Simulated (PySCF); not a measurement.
Members of one family of related compounds. Method: PySCF, TDDFT B3LYP/def2-SVPD, vertical, gas phase, core orbitals frozen in the response. Geometries: PBE0-D3(BJ)/def2-SVP; one conformer of each isolated species. Triplets are in the Tamm–Dancoff approximation. 'Strongest' means the level of largest summed f among the lowest 10 singlets; it needn't be the same kind of state in each.

**Question.** Rank by computed lowest singlet excitation energy, highest first.
A. `BNBN1CCCC1`
B. `BNBCOC`
C. `BNBB(Cl)Cl`
D. `BNBCC`

**Answer.** D (5.99 eV), B (5.49 eV), A (5.33 eV), C (5.08 eV).

```csv
SMILES,S1 (eV),strongest (eV),f (S1),f (strongest),LUMO (eV),S1 mainly
BNBCC,5.99,7.15,0.000,0.37,-1.20,H→L (95%)
BNBCOC,5.49,7.15,0.010,0.37,-1.23,H→L (99%)
BNBN1CCCC1,5.33,5.33,0.174,0.17,-0.64,H→L (99%)
BNBB(Cl)Cl,5.08,6.66,0.003,0.05,-1.93,H→L (79%)
```

H and L stand for HOMO and LUMO.

- `BNBCC`: Löwdin shares by element: HOMO carbon 35%, boron 24% or more, hydrogen 9% or more (atoms not listed hold the other 31%); LUMO boron 59%, nitrogen 15%, hydrogen 7% or more (atoms not listed hold the other 19%).
- `BNBCOC`: Löwdin shares by element: HOMO oxygen 59%, carbon 20%, hydrogen 5% or more (atoms not listed hold the other 16%); LUMO boron 60%, nitrogen 15%, hydrogen 7% or more (atoms not listed hold the other 19%).
- `BNBN1CCCC1`: Löwdin shares by element: HOMO nitrogen 54%, carbon 9% or more, boron 8% or more (atoms not listed hold the other 29%); LUMO boron 55%, nitrogen 16% or more, hydrogen 8% or more (atoms not listed hold the other 21%).
- `BNBB(Cl)Cl`: Löwdin shares by element: HOMO chlorine 44%, boron 42% or more; LUMO boron 60% or more, nitrogen 15%, hydrogen 5% or more (atoms not listed hold the other 20%).

Time and hardware: 4 timed runs behind this (TDDFT B3LYP/def2-SVPD; inputs of 10 to 20 atoms) took 3.2 to 5.4 min of wall time each, on one thread of various Arm Neoverse and Intel Xeon processors. The hosts were shared with other jobs, which can slow a run.
